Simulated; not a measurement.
Coupled-cluster diagnostics for MgMe(SMe) (C2H6MgS).

Geometry of the singlet (PBE-D4/def2-SVP):

| atom | x (Å) | y (Å) | z (Å) |
| --- | --- | --- | --- |
| Mg1 | -0.8140 | 0.2830 | -0.2769 |
| C2 | -1.6538 | -0.6056 | -1.9813 |
| H3 | -1.8855 | -1.6790 | -1.8138 |
| H4 | -0.9705 | -0.5462 | -2.8551 |
| H5 | -2.6025 | -0.1053 | -2.2711 |
| S6 | 0.0631 | 1.2901 | 1.6361 |
| C7 | 1.7035 | 0.4607 | 1.8381 |
| H8 | 1.6372 | -0.6449 | 1.7998 |
| H9 | 2.0853 | 0.7388 | 2.8399 |
| H10 | 2.4372 | 0.8085 | 1.0843 |

Correlated methods freeze 8 core orbitals; core or outer-core shells of Mg are correlated, in sets that lack core-valence functions.

Estimate the CCSD(T) correlation energy, the shares of MP2 and (T), T1 and the reference's ⟨S²⟩ for: charge 0, singlet, own geometry in def2-TZVPP; and the rough time on 4 threads of Intel Xeon on a shared host.


```csv
state,basis,correlation (eV),MP2 share (%),(T) share (%),T1,⟨S²⟩ (pure),wall time
"charge 0, singlet, own geometry",def2-TZVPP,-22.203,90.5,3.4,0.009,0.00 (0.00),2.7 min
```
Customary marks for T1 are 0.02 (closed shells), 0.045 (open shells) and about 0.05 (3d metals). T1 stays under 0.02 throughout.
